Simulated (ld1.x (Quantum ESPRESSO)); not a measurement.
## Building the TM semilocal potential for Ca (Z = 20) (PBE, scalar-relativistic).

calcium, norm-conserving Troullier–Martins (semilocal form), made with ld1.x (Quantum ESPRESSO) 7.5 (PBE, scalar-relativistic). Core [Ar], reference 3d0.5 4s1.5 4p0. Waves: 4p (bound, empty): rc 3.55 bohr; 3d (bound): rc 2.20 bohr; 4s (bound): rc 3.45 bohr. Local part: the s channel. Core correction: a·sin(br)/r model core inside 1.95 bohr.

All-electron outer shells of the reference configuration (PBE, scalar-relativistic, ld1.x):

| shell | level (eV) | outermost node (bohr) | outermost maximum (bohr) |
| --- | --- | --- | --- |
| 3s | -45.60 | 0.45 | 0.99 |
| 3p | -26.61 | 0.42 | 1.06 |
| 4s | -3.44 | 1.44 | 3.51 |
| 4p | -1.25 | 1.65 | 4.61 |
| 3d | -1.10 | – | 1.32 |

(1) Estimate the cutoffs (Ry, on a coarse ladder) from which the occupation-weighted sum of valence levels, in a spherical-Bessel basis at the reference potential, stays within 10 and 1 mRy of its value at 400 Ry.

(2) Which valence shell sets the plane-wave cutoff?

(3) Tests: 3d0 4s2 4p0; 3d0 4s1 4p0; 3d0 4s1.5 4p0; 3d0 4s0 4p1; 3d0 4s1 4p1; 3d1 4s1 4p0; 3d1 4s0 4p0. Which has the largest error in its energy relative to the reference configuration, and how large is it?

Answers

(1) 30 Ry and 40 Ry.

(2) 3d: its level needs 40 Ry to come within 1 mRy, against 6 Ry for 4s.

(3) 3d0 4s0 4p1, with -77 meV (all-electron minus pseudo) on +8.30 eV.

The calculation behind this took 0.86 s on one thread (processor not recorded).
